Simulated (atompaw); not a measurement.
**Pseudopotential generation for ytterbium: PAW (atompaw), PBE, non-relativistic.**

The input file (atompaw 4.2.0.5):

```
Yb 70
GGA-PBE loggrid 2001 logderivrange -6 5 276
6 6 5 4 0 0
6 0 1
6 1 0
5 2 1
4 3 13
0 0 0
c
c
c
c
v
v
c
c
c
v
v
c
c
v
c
2
2.35 2.35 2.05 1.20
n
n
y
-0.25
n
custom polynom2 7 10 vanderbiltortho sinc
3 0 troulliermartins
2.00
2.35
1.60
2.35
1.90
2.35
PWSCFOUT
UPFDX 0.0125d0 UPFXMIN -7.d0 UPFZMESH 70.d0
END
```

Command:

```bash
atompaw < Yb.input > Yb.log
```

Output (summary file):

```
[... start of the log left out ...]
   Valence                  :     -620.41925800551940

 PAW parameters:
       lmax =            2
         rc =    2.3500436447757203
        irc =         1483
   rc_shape =    2.3500436447757203
    rc_vloc =    2.0507978645467251
    rc_core =    1.2056511583288330
   Vloc: Norm-conserving Troullier-Martins with l= 3;e=   0.0000E+00
   Projector type: improved polynomial pseudization + Vanderbilt ortho.
   Sinc^2 compensation charge shape zeroed at rc

 Number of basis functions     6
 No.   n  nodes  l      Energy         Cp coeff         Occ
  1    5    4    0   -0.4129468E+01  0.3050451E+00  0.2000000E+01
  2    6    5    0   -0.6750699E+00  0.1866171E+02  0.1000000E+01
  3    5    3    1   -0.2644956E+01  0.4764149E+00  0.6000000E+01
  4    6    4    1   -0.4365180E+00  0.3699998E+02  0.0000000E+00
  5    5    2    2   -0.6390979E+00  0.1650781E+02  0.1000000E+01
  6  999    3    2   -0.2500000E+00  0.1777484E+01  0.0000000E+00

 Eigenvalues of overlap operator (in the basis of projectors):
    1       -9.54817579E+03
    2        3.05510909E-01
    3        6.85266433E-01
    4        1.46456239E+01
    5        2.20202604E+02
    6        1.10133005E+04

The overlap operator has at least one negative eigenvalue!
It might be not positive definite...
Program is stopping.
This probably means that your projectors are too similar
or that your PAW basis is incomplete.
Advice: try to change your input parameters (f.i. : reference energies).
```

The run stopped because the overlap operator built from these waves and projectors is not positive definite.

The run took about 0.54 s on one core of a shared server CPU.
